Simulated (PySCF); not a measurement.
Nuclear quadrupole coupling in CrCp(SiMe3)(CO)3

Species: CrCp(SiMe3)(CO)3, C₁₁H₁₄CrO₃Si (singlet state).
Geometry (PBE0-D3(BJ)/def2-SVP, Å), atoms numbered from 1 in this order:
```
atom  x, y, z in Å
Cr1   -1.199    0.049    0.286
C2    -2.105   -0.674    2.111
C3    -1.955    0.743    2.189
C4    -0.570    1.039    2.117
C5     0.136   -0.189    1.998
C6    -0.813   -1.246    1.994
H7    -3.047   -1.221    2.140
H8    -2.760    1.470    2.285
H9    -0.124    2.032    2.150
H10    1.217   -0.304    1.973
H11   -0.586   -2.308    1.915
Si12   1.033   -0.010   -0.872
C13    2.146    1.396   -0.259
C14    1.960   -1.625   -0.519
C15    0.927    0.152   -2.749
H16    3.114    1.326   -0.782
H17    2.347    1.349    0.822
H18    1.715    2.383   -0.486
H19    2.134   -1.802    0.553
H20    1.427   -2.495   -0.929
H21    2.945   -1.573   -1.012
H22    0.336   -0.662   -3.194
H23    0.479    1.111   -3.050
H24    1.943    0.104   -3.175
C25   -0.949    1.582   -0.646
O26   -0.851    2.597   -1.190
C27   -2.860    0.183   -0.440
O28   -3.918    0.263   -0.883
C29   -1.121   -1.369   -0.840
O30   -1.145   -2.302   -1.521
```

Field gradients from the PBE0/pcSseg-1 (pcSseg-2 on Cr) density (PySCF, non-relativistic), principal values in atomic units, ordered |Vxx| ≤ |Vyy| ≤ |Vzz|:

```csv
atom,Vxx,Vyy,Vzz
Cr1,-0.0391,-0.4858,0.5249
O26,-0.0394,-0.1117,0.1512
O28,-0.0711,-0.0901,0.1613
O30,-0.0382,-0.1099,0.1481
```

Find the asymmetry η = (Vxx − Vyy)/Vzz and the couplings χ = eQV/h (234.96 MHz × Q in barn × V in au), with Q(53Cr) = −0.15 b, Q(17O) = −0.0256 b.

```
atom                    environment  nucleus     η  χzz (MHz)  χxx (MHz)  χyy (MHz)
 Cr1  chromium bonded to 8 C and Si     53Cr  0.85     -18.50       1.38      17.12
 O26             oxygen bonded to C      17O  0.48     -0.909      0.237      0.672
 O28             oxygen bonded to C      17O  0.12     -0.970      0.428      0.542
 O30             oxygen bonded to C      17O  0.48     -0.891      0.230      0.661
```

What is Vzz at O28 in SI units (1 au = 9.71736 × 10²¹ V/m²)?

0.1613 au = 1.567 × 10²¹ V/m².

And the gradient at the other heavy atoms, for which no coupling is worked out here?

```csv
atom,environment,Vzz (au),η
C2,"carbon bonded to 2 C, Cr and H",0.260,0.20
C3,"carbon bonded to 2 C, Cr and H",0.255,0.21
C4,"carbon bonded to 2 C, Cr and H",0.275,0.17
C5,"carbon bonded to 2 C, Cr and H",0.275,0.16
C6,"carbon bonded to 2 C, Cr and H",0.274,0.16
Si12,silicon bonded to 3 C and Cr,0.441,0.17
C13,carbon bonded to Si and 3 H,-0.079,0.33
C14,carbon bonded to Si and 3 H,-0.078,0.35
C15,carbon bonded to Si and 3 H,-0.071,0.32
C25,carbon bonded to Cr and O,-0.706,0.06
C27,carbon bonded to Cr and O,-0.733,0.05
C29,carbon bonded to Cr and O,-0.705,0.06
```

Were the hydrogens deuterons (Q(2H) = 0.00286 b), χzz would run from 199 kHz (H21, H16, H20, H18 and 3 more) to 210 kHz (H10).

Geometry: PBE0-D3(BJ)/def2-SVP; no solvent, vibrations or thermal averaging. The basis is small and wasn't made for field gradients, so the couplings can be 20 % off. Field gradients at transition-metal nuclei can change strongly with the functional.

Timing: the PBE0/pcSseg-1 Cr:pcSseg-2 NMR shielding run behind this (30 atoms in its input) took 2.1 min (wall time) on 2 threads of AMD EPYC 9R45, with a peak memory of 3.4 GiB. The host was shared, so the time is rough.
